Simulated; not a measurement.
Mc I, 115 electrons, occupied as [Rn] 5f14 6d9 7s2 7p3 6f1 (a chosen configuration; the ground configuration is not known). All-electron calculation, Dirac Kohn-Sham, PBE, spin-unpolarised, spherical densities, point nucleus; open shells fill j = l - 1/2 first. Program: a radial shooting solver on a logarithmic mesh with Libxc functionals.

Spin-orbit splittings of the eigenvalues, e(l+1/2) - e(l-1/2), with zeta = 2 splitting/(2l+1) and mean radii in bohr:

| shell | occ. | splitting (eV) | zeta (eV) | <r> j=l-1/2 | <r> j=l+1/2 |
|---|---|---|---|---|---|
| 2p | 6 | 12760 | 8506 | 0.02917 | 0.04326 |
| 3p | 6 | 3104 | 2069 | 0.09337 | 0.1185 |
| 3d | 10 | 505.3 | 202.1 | 0.1008 | 0.1075 |
| 4p | 6 | 892.5 | 595.0 | 0.2129 | 0.2584 |
| 4d | 10 | 138.0 | 55.20 | 0.2495 | 0.2612 |
| 4f | 14 | 40.96 | 11.70 | 0.2401 | 0.2456 |
| 5p | 6 | 260.4 | 173.6 | 0.4347 | 0.5225 |
| 5d | 10 | 35.71 | 14.28 | 0.5491 | 0.5742 |
| 5f | 14 | 7.927 | 2.265 | 0.6502 | 0.6654 |
| 6p | 6 | 58.36 | 38.91 | 0.9121 | 1.133 |
| 6d | 9 | 5.089 | 2.035 | 1.401 | 1.495 |
| 6f | 1 | 0.00008501 | 0.00002429 | 16.97 | 16.97 |
| 7p | 3 | 6.534 | 4.356 | 2.357 | 3.173 |
| 7d | 0 | 0.1294 | 0.05175 | 6.607 | 7.210 |

Time and hardware: the calculation behind this took 0.41 s of wall time on one thread of Arm Neoverse N1. The host was shared with other jobs.
